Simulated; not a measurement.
All-electron atom: the dubnium anion Db- in [Rn] 5f14 6d4 7s2. Method: scalar-relativistic Kohn-Sham, PBE, spin-polarised, spherical densities, point nucleus; open shells are filled with parallel spins first (spin-orbit coupling, left out, can overturn this in heavy ions); hard spherical wall at 5 bohr; computed with a radial shooting solver on a logarithmic mesh with Libxc functionals.

Normalised radial functions P(r) = r R(r), r in bohr:

| r | 5f up | 7s up | 6d up |
|---|---|---|---|
| 0.0008566 | 0.0000 | 0.0353 | 0.0000 |
| 0.001341 | 0.0000 | 0.0438 | 0.0000 |
| 0.002082 | 0.0000 | 0.0517 | 0.0001 |
| 0.003232 | 0.0000 | 0.0564 | 0.0003 |
| 0.005019 | 0.0000 | 0.0532 | 0.0009 |
| 0.007793 | 0.0001 | 0.0351 | 0.0027 |
| 0.0121 | 0.0007 | -0.0033 | 0.0078 |
| 0.01879 | 0.0031 | -0.0545 | 0.0213 |
| 0.02917 | 0.0134 | -0.0815 | 0.0517 |
| 0.04529 | 0.0509 | -0.0268 | 0.1021 |
| 0.07033 | 0.1614 | 0.0899 | 0.1394 |
| 0.1101 | 0.3950 | 0.0727 | 0.0665 |
| 0.1709 | 0.6206 | -0.1275 | -0.1303 |
| 0.2654 | 0.4101 | -0.0468 | -0.1518 |
| 0.4121 | -0.4305 | 0.2174 | 0.1722 |
| 0.6398 | -1.1166 | -0.1040 | 0.2376 |
| 0.9935 | -0.9578 | -0.3122 | -0.2395 |
| 1.543 | -0.4517 | 0.2285 | -0.6404 |
| 2.395 | -0.1311 | 0.7033 | -0.6563 |
| 3.719 | -0.0224 | 0.5023 | -0.3755 |

5f up: eigenvalue -9.241 eV, 1 radial node at r = 0.338 bohr, <r> = 0.908 bohr, 90 % of the charge inside 1.42 bohr. 7s up: eigenvalue 4.772 eV, 6 radial nodes at r = 0.0117, 0.0503, 0.130, 0.283, 0.584, 1.33 bohr, <r> = 2.76 bohr, 90 % of the charge inside 3.77 bohr. 6d up: eigenvalue 8.832 eV, 3 radial nodes at r = 0.129, 0.335, 0.821 bohr, <r> = 2.34 bohr, 90 % of the charge inside 3.49 bohr.

Time and hardware: the run behind this took 0.44 s of wall time on one thread (processor not recorded).
